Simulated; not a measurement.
Reactions of GeH₂I₂, SMILES `[I][GeH2][I]`.

Isolated molecules relaxed with PBE0-D4/def2-TZVP; ΔE leaves out vibrations. CCSD(T)/CBS is the MP2 limit (def2-TZVPP, def2-QZVPP) plus CCSD(T) − MP2 in def2-TZVPP, frozen cores. This one scheme is used for every species, atoms too. Functionals use def2-TZVPP. No spin–orbit coupling; open shells (•) take unrestricted orbitals. Spin–orbit coupling would lower the free atoms: clearly for Ge; strongly for I. def2 core potentials past Kr. For Ge, I outer-core shells are correlated without core-valence functions, so the limit isn't a true one: a few kJ/mol of doubt a bond, and 10 to 20 or more in all where bonds break to atoms. Scalar relativity is left out up to krypton. One conformer a species, not always the lowest.

| reaction | CCSD(T)/CBS(def2) (kJ/mol) |
| --- | --- |
| `[I][GeH2][I]` → `[GeH2][I]`• + I• | 319 |
| `[I][GeH2][I]` + H₂ → `[GeH3][I]` + HI | ? |
| `[I][GeH2][I]` + HCl → `[Cl][GeH2][I]` + HI | 16 |
| `[I][GeH2][I]` → `[GeH2]` + I₂ | 328 |
| `[I][GeH2][I]` + H–F → `[F][GeH2][I]` + HI | ? |
| `[I][GeH2][I]` → Ge• + 2 H• + 2 I• | 1144 |
| `[I][GeH2][I]` + CH₃OH → `C[O][GeH2][I]` + HI | 60 |
| `[I][GeH2][I]` + CH₄ → `[CH3][GeH2][I]` + HI | 92 |
| `[I][GeH2][I]` + H₂O → `[OH][GeH2][I]` + HI | ? |

Task: Fill in the missing values. (Best estimate.)

Result: The calculation gave: `[I][GeH2][I]` + H₂ → `[GeH3][I]` + HI: +65.5 kJ/mol; `[I][GeH2][I]` + H–F → `[F][GeH2][I]` + HI: +34.3 kJ/mol; `[I][GeH2][I]` + H₂O → `[OH][GeH2][I]` + HI: +58.4 kJ/mol.

Largest T1 diagnostic: 0.012, for `[GeH2]`.

Wall times of runs on species here (2 to 9 atoms): PBE0-D4/def2-TZVPP single point (17 runs), 0.05 to 13 s each; MP2/def2-QZVPP single point (6 runs), 6.5 to 59 s each. They ran on 2 to 4 threads of various AMD EPYC, Arm Neoverse and Intel Xeon processors (where recorded). Some hosts were shared, so the times are rough. The program was a development build.
